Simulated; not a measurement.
**Molecular dynamics of C$_{4}$H$_{14}$N$_{2}$Si**

Input:

```yaml
crystal:
  periodic: [false, false, false]
  atoms:
    - { symbol: Si, position_ang: [0.016138, -0.160815, -0.050745] }
    - { symbol: "N", position_ang: [0.055525, -0.219198, 1.691644] }
    - { symbol: C, position_ang: [-1.209894, -0.398054, 2.431117] }
    - { symbol: H, position_ang: [-1.85035, -1.112839, 1.9033] }
    - { symbol: H, position_ang: [-1.009511, -0.799257, 3.432798] }
    - { symbol: H, position_ang: [-1.780635, 0.536075, 2.561256] }
    - { symbol: C, position_ang: [0.993538, 0.659473, 2.418401] }
    - { symbol: H, position_ang: [1.192359, 0.255138, 3.419148] }
    - { symbol: H, position_ang: [1.946009, 0.711414, 1.880162] }
    - { symbol: H, position_ang: [0.62215, 1.689085, 2.549676] }
    - { symbol: H, position_ang: [1.380259, -0.205345, -0.483061] }
    - { symbol: "N", position_ang: [-0.695793, 1.241962, -0.804284] }
    - { symbol: C, position_ang: [-2.161702, 1.413753, -0.757554] }
    - { symbol: H, position_ang: [-2.652652, 0.445617, -0.903935] }
    - { symbol: H, position_ang: [-2.526476, 1.838907, 0.192035] }
    - { symbol: H, position_ang: [-2.490048, 2.084472, -1.561893] }
    - { symbol: C, position_ang: [0.008759, 2.536544, -0.715306] }
    - { symbol: H, position_ang: [-0.323079, 3.205069, -1.520416] }
    - { symbol: H, position_ang: [-0.158065, 3.064672, 0.238212] }
    - { symbol: H, position_ang: [1.087065, 2.37992, -0.829375] }
    - { symbol: H, position_ang: [-0.764795, -1.282791, -0.476382] }
basis:
  gaussian: { orbitals: STO-3G }
hamiltonian:
  xc: { name: BHLYP }
md:
  timestep: 3.0
  n_steps: 40
  ensemble: nvt_langevin
  temperature: 1000.0
  initial_velocities: maxwell_boltzmann
  seed: 405323
  friction: 0.001
```

Command:

```bash
$ dft run input.yaml --threads 1 --pin off --max-ram 2048MiB --backend cpu --events-out ev --progress --plain --runs-dir out
```

It starts from a relaxed structure.

Output, in part (warnings, step lines):

```
WARN: mean field -14917.80648230 eV, -548.2192765722 hartree, gradient 6.8e-10 eV, S^2 0.000000; 0 other end points of the search recorded, 0 dependent functions left out; starts or descents were cut at the limit of passes or no minimum was shown, so a lower state may exist
WARN: mean field -14912.54313059 eV, -548.0258519642 hartree, gradient 2.0e-6 eV, S^2 0.000000; 0 other end points of the search recorded, 0 dependent functions left out; starts or descents were cut at the limit of passes or no minimum was shown, so a lower state may exist
WARN: mean field -14911.98013481 eV, -548.0051622512 hartree, gradient 3.7e-6 eV, S^2 0.000000; 0 other end points of the search recorded, 0 dependent functions left out; starts or descents were cut at the limit of passes or no minimum was shown, so a lower state may exist
WARN: mean field -14889.97117643 eV, -547.1963479488 hartree, gradient 9.8e-6 eV, S^2 0.000000; 0 other end points of the search recorded, 0 dependent functions left out; starts or descents were cut at the limit of passes or no minimum was shown, so a lower state may exist
WARN: mean field -14903.59021430 eV, -547.6968383592 hartree, gradient 4.1e-6 eV, S^2 0.000000; 0 other end points of the search recorded, 0 dependent functions left out; starts or descents were cut at the limit of passes or no minimum was shown, so a lower state may exist
WARN: mean field -14904.43646948 eV, -547.7279376635 hartree, gradient 2.7e-6 eV, S^2 0.000000; 0 other end points of the search recorded, 0 dependent functions left out; starts or descents were cut at the limit of passes or no minimum was shown, so a lower state may exist
md step     0: t =     0.00 fs  T =   952.4 K  F+E_penalty+E_count = -15048.98204760 eV  E_kin = 2.585200 eV  (21 SCF iters)
md step     1: t =     3.00 fs  T =   647.1 K  F+E_penalty+E_count = -15044.87152183 eV  E_kin = 1.756457 eV  (24 SCF iters)
md step     2: t =     6.00 fs  T =   687.3 K  F+E_penalty+E_count = -15040.62793942 eV  E_kin = 1.865722 eV  (31 SCF iters)
md step     3: t =     9.00 fs  T =  2405.1 K  F+E_penalty+E_count = -15040.46680922 eV  E_kin = 6.528534 eV  (24 SCF iters)
md step     4: t =    12.00 fs  T = 27831.9 K  F+E_penalty+E_count = -15019.50672696 eV  E_kin = 75.548533 eV  (37 SCF iters)
md step     5: t =    15.00 fs  T = 122209.8 K  F+E_penalty+E_count = -15007.82277526 eV  E_kin = 331.733593 eV  (75 SCF iters)
md step     6: t =    18.00 fs  T = 136505.8 K  F+E_penalty+E_count = -14999.64554595 eV  E_kin = 370.539583 eV  (94 SCF iters)
md step     7: t =    21.00 fs  T = 137715.2 K  F+E_penalty+E_count = -14999.74415989 eV  E_kin = 373.822450 eV  (65 SCF iters)
md step     8: t =    24.00 fs  T = 305134.2 K  F+E_penalty+E_count = -14959.02420529 eV  E_kin = 828.274636 eV  (703 SCF iters)
md step     9: t =    27.00 fs  T = 826854.5 K  F+E_penalty+E_count = -14966.02757062 eV  E_kin = 2244.463561 eV  (794 SCF iters)
md step    10: t =    30.00 fs  T = 838634.6 K  F+E_penalty+E_count = -14919.40112328 eV  E_kin = 2276.440179 eV  (923 SCF iters)
md step    11: t =    33.00 fs  T = 865412.2 K  F+E_penalty+E_count = -14946.13326818 eV  E_kin = 2349.126814 eV  (284 SCF iters)
md step    12: t =    36.00 fs  T = 864369.5 K  F+E_penalty+E_count = -14937.75153420 eV  E_kin = 2346.296376 eV  (619 SCF iters)
md step    13: t =    39.00 fs  T = 859946.0 K  F+E_penalty+E_count = -14932.59307407 eV  E_kin = 2334.289079 eV  (723 SCF iters)
md step    14: t =    42.00 fs  T = 861128.8 K  F+E_penalty+E_count = -14925.85939886 eV  E_kin = 2337.499786 eV  (917 SCF iters)
md step    15: t =    45.00 fs  T = 860218.7 K  F+E_penalty+E_count = -14922.15144593 eV  E_kin = 2335.029335 eV  (996 SCF iters)
md step    16: t =    48.00 fs  T = 853683.1 K  F+E_penalty+E_count = -14917.80648230 eV  E_kin = 2317.288642 eV  (1775 SCF iters)
md step    17: t =    51.00 fs  T = 850076.5 K  F+E_penalty+E_count = -14912.54313059 eV  E_kin = 2307.498551 eV  (886 SCF iters)
md step    18: t =    54.00 fs  T = 851327.5 K  F+E_penalty+E_count = -14911.98013481 eV  E_kin = 2310.894397 eV  (1655 SCF iters)
md step    19: t =    57.00 fs  T = 952119.6 K  F+E_penalty+E_count = -14889.97117643 eV  E_kin = 2584.490575 eV  (1081 SCF iters)
md step    20: t =    60.00 fs  T = 1251485.0 K  F+E_penalty+E_count = -14903.59021430 eV  E_kin = 3397.106043 eV  (2807 SCF iters)
md step    21: t =    63.00 fs  T = 1243011.7 K  F+E_penalty+E_count = -14904.43646948 eV  E_kin = 3374.105640 eV  (1650 SCF iters)
```

The run was cut off at its time limit. The temperature shot up to 1.3e+06 K, far beyond the bath's, so the integration failed: the time step of 3 fs is too long for the fastest motions that this run met, and the later frames carry no physical meaning.

Parted: Si1–N2 1.74 → 6.20 Å, Si1–H11 1.43 → 19.31 Å, Si1–N12 1.74 → 6.79 Å, Si1–H21 1.43 → 12.23 Å, N2–C3 1.48 → 5.39 Å, C3–H4 1.10 → 89.79 Å. It ends as C + C + C + CN + H + H + H + H + H + H + H + H + H + H + H + H + H + H + N + Si. Pairs count as bonded within 1.25 times the sum of covalent radii (0.12 Å more for H–H).

Last frame:

```xyz
21
Properties=species:S:1:pos:R:3
Si 3.580 1.174 -2.164
N 0.229 -0.786 2.667
C 3.306 3.598 3.276
H -55.191 -44.033 -45.426
H -5.987 -35.106 36.830
H 7.771 8.953 -2.113
C -0.314 -1.139 3.600
H 5.309 3.230 -9.829
H 2.453 23.566 -8.413
H -5.720 15.989 -5.261
H 21.890 1.272 -8.295
N -1.444 3.348 1.849
C -3.235 -14.706 12.700
H 4.128 6.346 -26.769
H -11.539 14.262 23.609
H -126.559 136.018 -115.757
C -4.723 0.370 1.748
H 3.755 10.496 -33.088
H 5.636 22.143 -1.380
H 79.243 -10.101 -10.543
H 1.701 -10.313 1.576
```

Run time: 14 min on 1 thread of Intel(R) Xeon(R) 6975P-C (Granite Rapids), on a shared host, peak memory 0.21 GiB.
